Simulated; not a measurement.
The numbers below are computed, except where a source is named.
All-electron atom: Fl in [Rn] 5f14 6d8 7s2 7p2 7d2 (a chosen configuration; the ground configuration is not known).

Code: a radial shooting solver on a logarithmic mesh with Libxc functionals. Model: Dirac Kohn-Sham, PBE, spin-unpolarised, spherical densities, finite nucleus; open shells fill j = l - 1/2 first; Fermi nuclear charge, rms radius 6.1 fm (estimated from 0.836 A^(1/3) + 0.57 fm).

Energy parts (hartree):
| part | energy |
|---|---|
| total | -49744.8132 |
| kinetic | 72518.9128 |
| electron-nucleus | -139095.3157 |
| Hartree | 17560.4843 |
| exchange-correlation | -728.8946 |

Orbitals (lengths in bohr, moments of r in powers of bohr; <r^-3> diverges for s and p1/2):
[
 {"orbital": "1s1/2", "occ.": "2", "eigenvalue (hartree)": "-7384.150", "<r^2>": "0.0001322", "<r^-3>": "-", "small-component weight": "2.15e-01"},
 {"orbital": "2s1/2", "occ.": "2", "eigenvalue (hartree)": "-1513.984", "<r^2>": "0.001869", "<r^-3>": "-", "small-component weight": "5.35e-02"},
 {"orbital": "2p1/2", "occ.": "2", "eigenvalue (hartree)": "-1479.026", "<r^2>": "0.001187", "<r^-3>": "-", "small-component weight": "5.44e-02"},
 {"orbital": "2p3/2", "occ.": "4", "eigenvalue (hartree)": "-1037.550", "<r^2>": "0.002335", "<r^-3>": "79450", "small-component weight": "4.04e-02"},
 {"orbital": "3s1/2", "occ.": "2", "eigenvalue (hartree)": "-407.6921", "<r^2>": "0.01242", "<r^-3>": "-", "small-component weight": "1.88e-02"},
 {"orbital": "3p1/2", "occ.": "2", "eigenvalue (hartree)": "-389.7524", "<r^2>": "0.01077", "<r^-3>": "-", "small-component weight": "1.90e-02"},
 {"orbital": "3p3/2", "occ.": "4", "eigenvalue (hartree)": "-282.6969", "<r^2>": "0.01675", "<r^-3>": "21790", "small-component weight": "1.48e-02"},
 {"orbital": "3d3/2", "occ.": "4", "eigenvalue (hartree)": "-253.7931", "<r^2>": "0.01222", "<r^-3>": "3954", "small-component weight": "1.47e-02"},
 {"orbital": "3d5/2", "occ.": "6", "eigenvalue (hartree)": "-235.9387", "<r^2>": "0.01373", "<r^-3>": "2586", "small-component weight": "1.39e-02"},
 {"orbital": "4s1/2", "occ.": "2", "eigenvalue (hartree)": "-117.8365", "<r^2>": "0.05585", "<r^-3>": "-", "small-component weight": "7.37e-03"},
 {"orbital": "4p1/2", "occ.": "2", "eigenvalue (hartree)": "-108.8628", "<r^2>": "0.05390", "<r^-3>": "-", "small-component weight": "7.32e-03"},
 {"orbital": "4p3/2", "occ.": "4", "eigenvalue (hartree)": "-78.18858", "<r^2>": "0.07779", "<r^-3>": "6446", "small-component weight": "5.71e-03"},
 {"orbital": "4d3/2", "occ.": "4", "eigenvalue (hartree)": "-64.07441", "<r^2>": "0.07358", "<r^-3>": "1148", "small-component weight": "5.48e-03"},
 {"orbital": "4d5/2", "occ.": "6", "eigenvalue (hartree)": "-59.22163", "<r^2>": "0.08029", "<r^-3>": "722.6", "small-component weight": "5.15e-03"},
 {"orbital": "4f5/2", "occ.": "6", "eigenvalue (hartree)": "-40.72511", "<r^2>": "0.06831", "<r^-3>": "197.8", "small-component weight": "4.80e-03"},
 {"orbital": "4f7/2", "occ.": "8", "eigenvalue (hartree)": "-39.28911", "<r^2>": "0.07123", "<r^-3>": "178.4", "small-component weight": "4.66e-03"},
 {"orbital": "5s1/2", "occ.": "2", "eigenvalue (hartree)": "-31.47480", "<r^2>": "0.2148", "<r^-3>": "-", "small-component weight": "2.82e-03"},
 {"orbital": "5p1/2", "occ.": "2", "eigenvalue (hartree)": "-27.39732", "<r^2>": "0.2215", "<r^-3>": "-", "small-component weight": "2.72e-03"},
 {"orbital": "5p3/2", "occ.": "4", "eigenvalue (hartree)": "-18.50856", "<r^2>": "0.3155", "<r^-3>": "1862", "small-component weight": "2.06e-03"},
 {"orbital": "5d3/2", "occ.": "4", "eigenvalue (hartree)": "-12.52912", "<r^2>": "0.3531", "<r^-3>": "301.5", "small-component weight": "1.82e-03"},
 {"orbital": "5d5/2", "occ.": "6", "eigenvalue (hartree)": "-11.28666", "<r^2>": "0.3855", "<r^-3>": "185.7", "small-component weight": "1.69e-03"},
 {"orbital": "5f5/2", "occ.": "6", "eigenvalue (hartree)": "-4.19381", "<r^2>": "0.5136", "<r^-3>": "38.62", "small-component weight": "1.26e-03"},
 {"orbital": "5f7/2", "occ.": "8", "eigenvalue (hartree)": "-3.92253", "<r^2>": "0.5380", "<r^-3>": "34.24", "small-component weight": "1.21e-03"},
 {"orbital": "6s1/2", "occ.": "2", "eigenvalue (hartree)": "-6.37696", "<r^2>": "0.8713", "<r^-3>": "-", "small-component weight": "8.67e-04"},
 {"orbital": "6p1/2", "occ.": "2", "eigenvalue (hartree)": "-4.86136", "<r^2>": "0.9817", "<r^-3>": "-", "small-component weight": "7.73e-04"},
 {"orbital": "6p3/2", "occ.": "4", "eigenvalue (hartree)": "-2.90867", "<r^2>": "1.496", "<r^-3>": "384.6", "small-component weight": "5.19e-04"},
 {"orbital": "6d3/2", "occ.": "4", "eigenvalue (hartree)": "-1.12887", "<r^2>": "2.340", "<r^-3>": "43.39", "small-component weight": "3.33e-04"},
 {"orbital": "6d5/2", "occ.": "4", "eigenvalue (hartree)": "-0.95602", "<r^2>": "2.655", "<r^-3>": "25.29", "small-component weight": "2.94e-04"},
 {"orbital": "7s1/2", "occ.": "2", "eigenvalue (hartree)": "-0.87944", "<r^2>": "4.668", "<r^-3>": "-", "small-component weight": "1.69e-04"},
 {"orbital": "7p1/2", "occ.": "2", "eigenvalue (hartree)": "-0.51360", "<r^2>": "6.399", "<r^-3>": "-", "small-component weight": "1.22e-04"},
 {"orbital": "7p3/2", "occ.": "0", "eigenvalue (hartree)": "-0.27780", "<r^2>": "11.33", "<r^-3>": "42.00", "small-component weight": "6.81e-05"},
 {"orbital": "7d3/2", "occ.": "2", "eigenvalue (hartree)": "-0.04321", "<r^2>": "48.23", "<r^-3>": "1.186", "small-component weight": "1.30e-05"},
 {"orbital": "7d5/2", "occ.": "0", "eigenvalue (hartree)": "-0.03858", "<r^2>": "54.12", "<r^-3>": "0.6736", "small-component weight": "1.12e-05"}
]

The highest occupied level is 7d3/2 at -1.176 eV. The configuration is held as typed, so some empty levels lie below it. Summed over all electrons, <r^2> = 164.1 bohr^2, which gives a Langevin (diamagnetic) susceptibility term of -130 x 10^-6 cm^3/mol. The electron density at the nucleus is 4.196e+07 e/bohr^3. The density falls to 0.001 e/bohr^3 at r = 5.34 bohr.

Timing: the run behind this needed 0.23 s of wall time on one thread (processor not recorded).
